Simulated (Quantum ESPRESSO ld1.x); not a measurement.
The numbers below are computed, except where a source is named.
Es59+, configuration [Kr] 4d4.

Code: ld1.x of Quantum ESPRESSO 7.5. Model: scalar-relativistic Kohn-Sham, LDA (Slater exchange, Perdew-Zunger correlation), spin-polarised, spherical densities, point nucleus; open shells are filled with parallel spins first.

Energy parts (hartree):
part                      energy
total                 -31045.947
kinetic                38502.620
electron-nucleus      -74808.259
Hartree                 5644.195
exchange-correlation    -384.502

Orbitals (lengths in bohr, moments of r in powers of bohr; r(max) is where P^2 peaks):
orbital  occ.  eigenvalue (hartree)    r(max)      <r>
1s up       1              -5241.82  0.007041  0.01217
1s down     1              -5241.81  0.007041  0.01217
2s up       1              -1108.30   0.04289  0.05104
2s down     1              -1108.06   0.04289  0.05104
2p up       3              -917.048   0.03757  0.04870
2p down     3              -916.832   0.03756  0.04870
3s up       1              -373.824    0.1215   0.1308
3s down     1              -373.657    0.1215   0.1307
3p up       3              -321.219    0.1261   0.1362
3p down     3              -321.038    0.1261   0.1362
3d up       5              -282.273    0.1031   0.1239
3d down     5              -282.045    0.1031   0.1239
4s up       1              -173.880    0.2590   0.2631
4s down     1              -173.318    0.2589   0.2632
4p up       3              -154.737    0.2758   0.2791
4p down     3              -154.184    0.2757   0.2792
4d up       4              -139.282    0.2710   0.2772
4d down     0              -138.725    0.2709   0.2773
5s up       0              -99.6829    0.4633   0.4495
5s down     0              -99.3943    0.4639   0.4503
5p up       0              -90.9585    0.4935   0.4760
5p down     0              -90.7011    0.4943   0.4770

The highest occupied level is 4d up at -3790.0 eV. For comparison, the ionisation energy in NIST's Atomic Spectra Database is 3866 eV (theoretical). In exact Kohn-Sham theory the highest level is minus the ionisation energy, but local and semilocal functionals leave it too shallow, through self-interaction and a potential that decays too fast; potentials with the right tail come closer. Summed over all electrons, <r^2> = 1.409 bohr^2, which gives a Langevin (diamagnetic) susceptibility term of -1.12 x 10^-6 cm^3/mol. Spin moment in Bohr magnetons: 4. The density falls to 0.001 e/bohr^3 at r = 0.77 bohr.

Beside tabulated values, note that scalar-relativistic runs lack spin-orbit coupling.

Time and hardware: the run behind this took 0.84 s (wall time) on one thread (processor not recorded).
